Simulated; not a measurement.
Tm+, configuration [Xe] 4f13 6s1. Method: Dirac Kohn-Sham, PBEsol, spin-unpolarised, spherical densities, point nucleus; open shells are shared between the two j in proportion to 2j + 1; speed of light set to 205.554 atomic units (1.5 times the physical value, a model run); computed with a radial shooting solver on a logarithmic mesh with Libxc functionals.

Normalised radial functions P(r) = r R(r) (large component), r in bohr:

r           5p3/2   4f5/2    6s1/2
0.001835   0.0020  0.0000   0.0200
0.002487   0.0036  0.0000   0.0254
0.003398   0.0065  0.0000   0.0317
0.004605   0.0114  0.0000   0.0384
0.006291   0.0199  0.0000   0.0448
0.008527   0.0335  0.0000   0.0491
0.01165    0.0554  0.0001   0.0488
0.01579    0.0869  0.0003   0.0403
0.02157    0.1300  0.0008   0.0199
0.02923    0.1767  0.0024  -0.0124
0.03993    0.2120  0.0071  -0.0516
0.05455    0.2007  0.0195  -0.0785
0.07393    0.1077  0.0493  -0.0668
0.101     -0.0771  0.1172  -0.0010
0.1369    -0.2632  0.2463   0.0852
0.187     -0.2857  0.4654   0.1109
0.2535    -0.0295  0.7471   0.0127
0.3463     0.3522  1.0214  -0.1371
0.4693     0.4410  1.1511  -0.1464
0.6411     0.0353  1.0758   0.0478
0.8689    -0.5610  0.8535   0.2509
1.187     -0.9147  0.5813   0.2346
1.609     -0.8353  0.3507  -0.0352
2.198     -0.5023  0.1818  -0.3864
3.002     -0.1991  0.0805  -0.5823
4.069     -0.0510  0.0302  -0.5313
5.559     -0.0067  0.0081  -0.3044
7.534     -0.0004  0.0014  -0.1068
10.29     0.0000  0.0001  -0.0188

5p3/2: eigenvalue -32.046 eV, 3 radial nodes at r = 0.0898, 0.260, 0.653 bohr, <r> = 1.52 bohr, 90 % of the charge inside 2.24 bohr. 4f5/2: eigenvalue -12.315 eV, 0 radial nodes, <r> = 0.776 bohr, 90 % of the charge inside 1.35 bohr. 6s1/2: eigenvalue -8.717 eV, 5 radial nodes at r = 0.0263, 0.101, 0.260, 0.603, 1.56 bohr, <r> = 3.74 bohr, 90 % of the charge inside 5.44 bohr.

Run time: the run behind this took 0.27 s on one thread (processor not recorded).
